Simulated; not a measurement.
Values are calculated unless marked as measured or tabulated.
Ir3+, configuration [Kr] 4d10 4f14 5s1.75 5p6 5d6 6p0.25 (fractional occupations, a model configuration).

Code: a radial shooting solver on a logarithmic mesh with Libxc functionals. Model: scalar-relativistic Kohn-Sham, PBE, spin-polarised, spherical densities, point nucleus; open shells are filled with parallel spins first (spin-orbit coupling, left out, can overturn this in heavy ions).

Energy parts (eV):
part                       energy
total                  -485031.08
kinetic                 539389.84
electron-nucleus      -1201230.97
Hartree                 186201.17
exchange-correlation     -9391.12

Orbitals (lengths in bohr, moments of r in powers of bohr):
orbital  occ.  eigenvalue (eV)      <r^2>
1s up       1        -76173.26  0.0004193
1s down     1        -76173.22  0.0004193
2s up       1        -13353.43   0.006415
2s down     1        -13353.12   0.006415
2p up       3        -11603.61   0.005363
2p down     3        -11603.35   0.005363
3s up       1        -3149.421    0.04147
3s down     1        -3149.292    0.04147
3p up       3        -2637.875    0.04244
3p down     3        -2637.732    0.04243
3d up       5        -2075.374    0.03516
3d down     5        -2075.141    0.03516
4s up       1        -698.8586     0.2022
4s down     1        -698.5333     0.2022
4p up       3        -531.1102     0.2307
4p down     3        -530.7991     0.2307
4d up       5        -325.2521     0.2648
4d down     5        -324.8820     0.2644
5s up       1        -132.5681      1.068
5s down  0.75        -130.1174      1.056
4f up       7         -96.4817     0.3512
4f down     7         -95.8954     0.3465
5p up       3         -89.0884      1.423
5p down     3         -86.1104      1.409
5d up       5         -39.5912      2.660
5d down     1         -36.2888      2.730
6s up       0         -32.9986      6.175
6s down     0         -30.7646      6.439
6p up    0.25         -23.7942      9.161
6p down     0         -22.0858      9.535
6d up       0         -13.8839      18.71
5f up       0         -10.9253      17.66

The highest occupied level is 6p up at -23.794 eV. The configuration is held as typed, so some empty levels lie below it. The density falls to 0.001 e/bohr^3 at r = 3.52 bohr. Summed over all electrons, <r^2> = 38.73 bohr^2, which gives a Langevin (diamagnetic) susceptibility term of -30.7 x 10^-6 cm^3/mol. Spin moment in Bohr magnetons: 4.5.

Cost: the calculation behind this took 0.34 s of wall time on one thread (processor not recorded).
